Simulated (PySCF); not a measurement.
Someone meant to run HF/def2-SV(P) (PySCF) on F4Hf, triplet, at a GFN2-xTB geometry (such geometries of metal compounds can be far from the true shape) (the triplet is an excited state: d⁰ HfF4 has a closed-shell singlet ground state) (core potentials on Hf).

PySCF was given this input:
```python
from pyscf import gto, scf

mol = gto.M(
    atom='''
Hf   -0.03186785    0.00475952   -0.00074433
F     0.77320414    2.33181601   -2.52990178
F    -0.05784535   -2.43865630    2.54661008
F    -0.55140029   -2.49631931   -2.43609459
F     0.09098432    2.56508338    2.42534088
''',
    basis='def2-sv(p)',
    ecp={'Hf': 'def2-sv(p)'},
    spin=2,
    verbose=4,
)

mf = scf.UHF(mol)
mf.kernel()
```

The log (banner, timings and long lists left out):

```
cycle= 8 E= -444.182875024047  delta_E= 0.0129  |g|= 0.413  |ddm|= 0.115
cycle= 9 E= -444.164959803532  delta_E= 0.0179  |g|= 0.402  |ddm|= 0.257
cycle= 10 E= -444.132772688483  delta_E= 0.0322  |g|= 0.364  |ddm|= 0.306
cycle= 11 E= -444.149091930611  delta_E= -0.0163  |g|= 0.354  |ddm|=  1.2
cycle= 12 E= -444.104732647115  delta_E= 0.0444  |g|= 0.251  |ddm|= 0.991
cycle= 13 E= -444.068535146074  delta_E= 0.0362  |g|= 0.33  |ddm|= 0.605
cycle= 14 E= -444.127459608304  delta_E= -0.0589  |g|= 0.189  |ddm|= 0.681
cycle= 15 E= -444.192505584118  delta_E= -0.065  |g|= 0.228  |ddm|= 0.475
cycle= 16 E= -444.286466844439  delta_E= -0.094  |g|= 0.417  |ddm|= 1.22
cycle= 17 E= -444.244863035141  delta_E= 0.0416  |g|= 0.459  |ddm|= 0.578
cycle= 18 E= -444.249117481387  delta_E= -0.00425  |g|= 0.467  |ddm|= 1.24
cycle= 19 E= -444.161062780077  delta_E= 0.0881  |g|= 0.223  |ddm|= 1.21
cycle= 20 E= -444.187867188028  delta_E= -0.0268  |g|= 0.309  |ddm|= 0.34
cycle= 21 E= -444.224482056265  delta_E= -0.0366  |g|= 0.47  |ddm|= 1.38
cycle= 22 E= -444.235964115891  delta_E= -0.0115  |g|= 0.485  |ddm|= 0.218
cycle= 23 E= -444.248403154257  delta_E= -0.0124  |g|= 0.474  |ddm|= 0.283
cycle= 24 E= -444.20987089788  delta_E= 0.0385  |g|= 0.514  |ddm|= 0.403
cycle= 25 E= -444.16593475243  delta_E= 0.0439  |g|= 0.542  |ddm|= 0.378
cycle= 26 E= -444.16997330961  delta_E= -0.00404  |g|= 0.562  |ddm|= 0.336
cycle= 27 E= -444.161086966291  delta_E= 0.00889  |g|= 0.565  |ddm|= 0.255
cycle= 28 E= -444.222773059423  delta_E= -0.0617  |g|=  0.4  |ddm|= 1.38
cycle= 29 E= -444.121533504498  delta_E= 0.101  |g|= 0.631  |ddm|= 1.45
cycle= 30 E= -444.184998881076  delta_E= -0.0635  |g|= 0.561  |ddm|= 0.491
cycle= 31 E= -444.2703065247  delta_E= -0.0853  |g|= 0.453  |ddm|= 0.492
cycle= 32 E= -444.356788591084  delta_E= -0.0865  |g|= 0.34  |ddm|= 0.547
cycle= 33 E= -444.385529165682  delta_E= -0.0287  |g|= 0.283  |ddm|= 0.529
cycle= 34 E= -444.404930474085  delta_E= -0.0194  |g|= 0.197  |ddm|= 0.372
cycle= 35 E= -444.41228862889  delta_E= -0.00736  |g|= 0.139  |ddm|= 0.357
cycle= 36 E= -444.417429594978  delta_E= -0.00514  |g|= 0.0785  |ddm|= 0.361
cycle= 37 E= -444.422045193368  delta_E= -0.00462  |g|= 0.0642  |ddm|= 0.381
cycle= 38 E= -444.42606222157  delta_E= -0.00402  |g|= 0.0354  |ddm|= 0.174
cycle= 39 E= -444.429604177689  delta_E= -0.00354  |g|= 0.0339  |ddm|= 0.126
cycle= 40 E= -444.430054055897  delta_E= -0.00045  |g|= 0.034  |ddm|= 0.0175
cycle= 41 E= -444.427284998629  delta_E= 0.00277  |g|= 0.0332  |ddm|= 0.127
cycle= 42 E= -444.424930259538  delta_E= 0.00235  |g|= 0.0287  |ddm|= 0.203
cycle= 43 E= -444.425650770013  delta_E= -0.000721  |g|= 0.0261  |ddm|= 0.0768
cycle= 44 E= -444.429041228456  delta_E= -0.00339  |g|= 0.0247  |ddm|= 0.115
cycle= 45 E= -444.434414589768  delta_E= -0.00537  |g|= 0.029  |ddm|= 0.194
cycle= 46 E= -444.435135151365  delta_E= -0.000721  |g|= 0.0246  |ddm|= 0.0406
cycle= 47 E= -444.437118788552  delta_E= -0.00198  |g|= 0.0229  |ddm|= 0.118
cycle= 48 E= -444.445145772777  delta_E= -0.00803  |g|= 0.0223  |ddm|= 0.36
cycle= 49 E= -444.449768212433  delta_E= -0.00462  |g|= 0.0163  |ddm|= 0.268
cycle= 50 E= -444.453605554954  delta_E= -0.00384  |g|= 0.017  |ddm|= 0.265
SCF not converged.
SCF energy = -444.453605554954 after 50 cycles  <S^2> = 3.8349843  2S+1 = 4.0422688
```

Q: Find the mistake and give the fix.

A: Coordinates in bohr were typed where the program reads ångström. The run doesn't converge: `SCF not converged.`. Mend: convert the coordinates to ångström or declare the unit.
```diff
     atom='''
-Hf   -0.03186785    0.00475952   -0.00074433
-F     0.77320414    2.33181601   -2.52990178
-F    -0.05784535   -2.43865630    2.54661008
-F    -0.55140029   -2.49631931   -2.43609459
-F     0.09098432    2.56508338    2.42534088
+Hf   -0.01686374    0.00251863   -0.00039388
+F     0.40916201    1.23394389   -1.33876637
+F    -0.03061044   -1.29048134    1.34760802
+F    -0.29178847   -1.32099529   -1.28912574
+F     0.04814683    1.35738367    1.28343512
 ''',
```
The mended run converges to -444.89105 Eh.
